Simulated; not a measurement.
Species: bromoboronic acid, sum formula H2BO2Br, charge 0, multiplicity 1. SMILES: OB(O)Br

Atoms: O1, B2, O3, Br4, H5, H6. Bonds: O1-B2, O1-H5, B2-O3, B2-Br4, O3-H6. Conformer: planar, C2v, with both O-H bonds syn to B-Br; other OH orientations are not compared here.

Optimised bond lengths (Å) and angles (degrees) at several levels: HF/def2-TZVP with the program; SVWN5/def2-TZVP with the program; r2SCAN/def2-TZVP with the program; B3LYP-D3(BJ)/def2-TZVP with the program; wB97X-V/def2-TZVP with the program.

```csv
coordinate,HF/def2-TZVP,SVWN5/def2-TZVP,r2SCAN/def2-TZVP,B3LYP-D3(BJ)/def2-TZVP,wB97X-V/def2-TZVP
O1-B2,1.333,1.343,1.349,1.348,1.351
O1-H5,0.941,0.972,0.962,0.961,0.961
B2-O3,1.333,1.343,1.349,1.348,1.351
B2-Br4,1.975,1.946,1.964,1.972,1.957
B2-O1-H5,116.1,113.5,113.6,114.4,113.9
O1-B2-O3,120.2,119.4,119.2,119.4,119.3
O1-B2-Br4,119.9,120.3,120.4,120.3,120.4
```
